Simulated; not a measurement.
Results of a calculation; reference values are marked as such.
Re9+, 66 electrons, occupied as [Kr] 4d10 4f13 5s2 5p4 5d1 (not the ground configuration). Level of theory: Dirac Kohn-Sham, PW91, spin-unpolarised, spherical densities, point nucleus; open shells fill j = l - 1/2 first (a radial shooting solver on a logarithmic mesh with Libxc functionals).

Radial electron density D(r) = 4 pi r^2 rho(r):

```
   r/bohr * D(r) (the largest magnitude, 137, reaches the edge; | marks zero)
 0.002114 |         *
 0.002442 |           *
  0.00282 |             *
 0.003256 |                *
 0.003761 |                   *
 0.004343 |                       *
 0.005016 |                          *
 0.005793 |                              *
  0.00669 |                                 *
 0.007726 |                                     *
 0.008923 |                                       *
  0.01031 |                                         *
   0.0119 |                                          *
  0.01374 |                                          *
  0.01587 |                                        *
  0.01833 |                                       *
  0.02117 |                                     *
  0.02445 |                                     *
  0.02824 |                                      *
  0.03261 |                                         *
  0.03766 |                                             *
  0.04349 |                                                  *
  0.05023 |                                                     *
  0.05801 |                                                      *
  0.06753 |                                                   *
  0.07799 |                                               *
  0.09007 |                                           *
    0.104 |                                          *
   0.1201 |                                             *
   0.1387 |                                                 *
   0.1602 |                                                  *
   0.1851 |                                             *
   0.2137 |                                     *
   0.2468 |                             *
    0.285 |                         *
   0.3292 |                           *
   0.3802 |                              *
   0.4391 |                              *
   0.5071 |                         *
   0.5856 |                   *
   0.6763 |             *
    0.781 |         *
    0.902 |      *
    1.042 |    *
    1.203 |   *
    1.389 | *
    1.605 |*
    1.853 *
     2.14 *
    2.472 *
    2.854 *
    3.297 *
    3.807 *
```

D(r) has 4 maxima, at r = 0.0123, 0.0553, 0.154, 0.409 bohr, and minima at 0.0241, 0.0999, 0.290 bohr, inside which lie 2.03, 11.11, 29.96 electrons.

Time and hardware: the calculation behind this took 0.2 s of wall time on one thread (processor not recorded).
